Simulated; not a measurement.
Frontier orbitals of CH₆BClSi, SMILES `B[SiH2]CCl`.

Cartesian coordinates in Å:
```
B -1.4327 0.3629 0.4458
Si 0.2467 -0.7337 0.6572
C 1.0355 0.1506 -0.8498
Cl -0.1255 1.5527 -0.9046
H -2.2560 -0.0203 -0.3356
H -1.7759 1.1657 1.2630
H 1.1078 -0.4690 1.8444
H 0.2328 -2.2089 0.4427
H 0.9300 -0.3656 -1.8027
H 2.0373 0.5656 -0.7603
```

The species carries charge 0 and has multiplicity 1. The structure was optimised at the PBE0-D4/def2-TZVP level. It is one conformer, not always the lowest. Basis def2-TZVPP, the Gaussian-basis code of the program.

| functional | HOMO (eV) | LUMO (eV) | gap (eV) |
| --- | --- | --- | --- |
| PBE | -6.55 | -1.95 | 4.60 |
| B97M-V | -6.92 | -1.73 | 5.19 |
| PBE0 | -7.75 | -0.97 | 6.78 |
| r2SCANh | -7.25 | -1.31 | 5.94 |
| ωB97X-V | -10.12 | 1.17 | 11.29 |
| ωB97M-V | -9.92 | 0.90 | 10.82 |
| HF | -10.64 | 2.33 | 12.97 |

A quarter of exact exchange (PBE0) shifts PBE's HOMO by −1.20 eV and its LUMO by +0.99 eV; full exchange at long range (ωB97M-V) shifts them by −3.36 and +2.86 eV. The gap opens from 4.60 to 10.82 eV, since occupied levels lose self-interaction and empty ones feel all the electrons. A positive LUMO is unbound and depends on the basis.

Wall-clock times of runs on this molecule (10 atoms): PBE0-D4/def2-TZVPP single point, 4.1 s; wB97X-V/def2-TZVPP single point, 11 s; B97M-V/def2-TZVPP single point, 15 s; wB97M-V/def2-TZVPP single point, 17 s; PBE0-D4/def2-TZVP relaxation, 49 s; PBE0-D4/def2-TZVP vibrational analysis, 2.9 min. They ran on 2 threads of Arm Neoverse V2. The hosts were shared, and the program was a development build.
